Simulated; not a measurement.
Reactions of C₂H₈N₂O₂W (`C[O][W](=[NH])(=[NH])[O]C`).

Gas-phase electronic energies from the program, PBE0-D4/def2-TZVP geometries. CCSD(T)/CBS adds triple-zeta CCSD(T) − MP2 to the extrapolated MP2 energy (def2 sets, frozen cores). This one scheme is used for every species. Triplets are unrestricted, without spin–orbit coupling. Elements past krypton have def2 core potentials. For Cd, W outer-core shells are correlated without core-valence functions, which leaves a few kJ/mol of doubt a bond. One conformer a species, not always the lowest.

(1) Order these by ΔE at CCSD(T)/CBS, lowest first. (An estimate is asked.)
A. `C[O][W](=[NH])(=[NH])[O]C` + `FB(S)Cl` → `C[O][W](=[NH])(=[NH])[Cl]` + `COB(F)S`
B. `C[O][W](=[NH])(=[NH])[O]C` → `[CH2]` (triplet) + `C[O][W](=[NH])(=[NH])[OH]`
C. `C[O][W](=[NH])(=[NH])[O]C` + `N[SiH](S)Cl` → `CN[SiH](S)Cl` + `C[O][W](=[NH])(=[NH])[OH]`
D. `C[O][W](=[NH])(=[NH])[O]C` + HCl → `C[O][W](=[NH])(=[NH])[Cl]` + CH₃OH
E. `C[O][W](=[NH])(=[NH])[O]C` + `C[N](C)[Cd][SH]` → `C[S][Cd][N](C)C` + `C[O][W](=[NH])(=[NH])[OH]`
F. `C[O][W](=[NH])(=[NH])[O]C` + `COB(O)F` → `C[O][W](=[NH])(=[NH])[OH]` + `COB(F)OC`

Largest T1 diagnostic: 0.020, for `C[O][W](=[NH])(=[NH])[OH]`.

Answers

(1) A (-20.6 kcal/mol), D (-8.2 kcal/mol), E (-5.5 kcal/mol), C (-3.0 kcal/mol), F (+1.2 kcal/mol), B (+92.1 kcal/mol).

Wall times of runs on species here: PBE0-D4/def2-TZVP vibrational analysis (10 runs), 1.5 s to 3.6 min each. They ran on 2 to 4 threads of AMD EPYC 7R13 or Arm Neoverse V2 (where recorded), plus one NVIDIA H100 GPU for 2 of the runs. Some shared hosts and GPUs; development build.
